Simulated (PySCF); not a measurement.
Compound: C3H10NOSi2 (doublet state).
Structure used (GFN2-xTB), in Å, numbered top down from 1:
```xyz
17
C3H10NOSi2 angstrom
C     -1.8623    1.3619    0.4081
C     -1.6717    0.0900   -0.2668
C     -1.2206   -1.0699    0.6763
Si     0.2728   -1.1530   -0.5034
N      1.8273   -0.7127    0.0832
Si     2.3020    0.8020    0.7933
O     -0.5467    0.1108   -1.1663
H     -1.0081    1.9693    0.6324
H     -2.8292    1.6417    0.7765
H     -2.5594   -0.2061   -0.8354
H     -1.0306   -0.7258    1.6886
H     -1.9249   -1.8940    0.7075
H      0.3769   -2.3234   -1.3656
H      2.5215   -1.4363    0.0424
H      1.5291    1.0445    2.0182
H      2.0968    1.8918   -0.1593
H      3.7204    0.6213    1.1099
```

The hyperfine couplings belong to this conformer and change with its torsions.

Identity: `[CH2][C@@H]1C[Si@H](N[SiH3])O1` [radical].

Theory: PySCF 2.14.0, UKS B3LYP, pcH-1 on C H N O Si, non-relativistic, mean-field spin-orbit, GIAO. Isolated species at its GFN2-xTB geometry (one conformer only). Couplings are sensitive to structure, and on GFN2-xTB geometries they can be far from those on DFT ones. The SCF solution wasn't tested for stability.

Largest spin populations (Mulliken): C1 (+1.06), C2 (-0.08) and C3 (+0.07). C1 is the only atom above +0.15. The angles at C1 add up to 359.6°, so it is planar; its axial dipolar tensor and the negative couplings of its protons fit spin in a p orbital normal to that plane.

Find Q in a(H) = Q·ρ(C) for the protons on the planar carbons that carry spin.

```csv
H,C,ρ(C),a(H) (G),a/ρ (G)
H8,C1,+1.056,-21.96,-20.8
H9,C1,+1.056,-22.29,-21.1
```

These protons share one ρ (within 0.01), so their mean ratio, Q = -21.0 G, is no test of linearity. In every row coupling and population have opposite signs.

Couplings in gauss use g_iso = 2.0026.

Run time: the PySCF run behind this (17 atoms in its input) took 2 min of wall time on one thread of Arm Neoverse V1, with a peak memory of 1 GiB. The host was shared with other jobs, which can slow a run.
